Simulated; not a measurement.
Results of a calculation; reference values are marked as such.
Q: Excited configurations of Cf: one electron is placed in a higher orbital outside [Rn] 5f10 7s1. The ground configuration is [Rn] 5f10 7s2. Level of theory: non-relativistic Kohn-Sham, TPSS, spin-polarised, spherical densities, point nucleus; open shells are filled with parallel spins first (spin-orbit coupling, left out, can overturn this in heavy ions); meta-GGA in the generalised Kohn-Sham scheme; relativity is left out, which matters for an element this heavy (a radial shooting solver on a logarithmic mesh with Libxc functionals). Excitation = E - E(ground); binding = E(ion) - E, where the ion is the core of charge +1; n* = 1/sqrt(2 binding) in atomic units, and the quantum defect is n - n*.

| outer orbital | excitation (eV) | binding (eV) | n* | quantum defect | eigenvalue (eV) | <r> (bohr) |
|---|---|---|---|---|---|---|
| 6d | 0.514 | 4.632 | 1.714 | 4.286 | -1.681 | 3.481 |
| 7p | 1.403 | 3.743 | 1.907 | 5.093 | -2.072 | 5.711 |
| 7d | 3.606 | 1.540 | 2.972 | 4.028 | -0.783 | 11.25 |

Estimate the row for 7f.

A: excitation (eV) 4.459; binding (eV) 0.687; n* 4.449; quantum defect 2.551; eigenvalue (eV) -0.373; <r> (bohr) 27.10. The Delta-SCF ionisation energy is 5.146 eV (NIST Atomic Spectra Database: 6.282 eV, measured). Self-interaction in the functional shifts the binding energies and quantum defects, so they are the method's values and not measured ones. Relativity is left out here, which matters for elements this heavy. Open shells are spherical and high-spin; term and fine-structure splittings are not resolved.

Timing: 6 timed runs behind this took 0.25 to 0.57 s of wall time each (median 0.28 s), on one thread of Arm Neoverse V2. The hosts were shared with other jobs, which can slow a run.
